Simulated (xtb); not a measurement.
C3H7NO (SMILES CN(C)C=O), singlet, geometry from GFN2-xTB.

Here is a job for xtb.
```
$ xtb mol.xyz --gfn 2 --ohess --json

# file mol.xyz
12

C      1.70621980    -0.15511389     0.36234485
N      0.29519214    -0.13839517     0.08832107
C     -0.40719137    -1.38994871     0.24138838
C     -0.36824107     0.96525549    -0.29228931
O     -1.55053760     1.02463096    -0.53231672
H      2.12507724     0.83840987     0.21427357
H      1.88991505    -0.46601421     1.39467431
H      2.21531935    -0.85647680    -0.30474944
H     -1.45428085    -1.21573989     0.00086600
H      0.00269292    -2.14325488    -0.43519174
H     -0.32356301    -1.75177039     1.26867964
H      0.29807100     1.84540742    -0.36692966
```

Task: What does this run give for the dipole moment, zero-point energy, total energy at the end of the optimisation, harmonic frequencies (imaginary ones negative), HOMO-LUMO gap?

Result: 
| Property | Value |
|---|---|
| dipole moment | 4.60 D |
| zero-point energy | 62.2 kcal/mol |
| total energy at the end of the optimisation | -16.9835 Eh |
| harmonic frequencies (imaginary ones negative) | 128, 159, 221, 297, 316, 383, 648, 881, 917, 1048, 1090, 1094, 1129, 1257, 1382, 1393, 1404, 1433, 1459, 1467, 1479, 1498, 1760, 2766, 2947, 2963, 2969, 2981, 3031, 3038 cm⁻¹ |
| HOMO-LUMO gap | 5.14 eV |
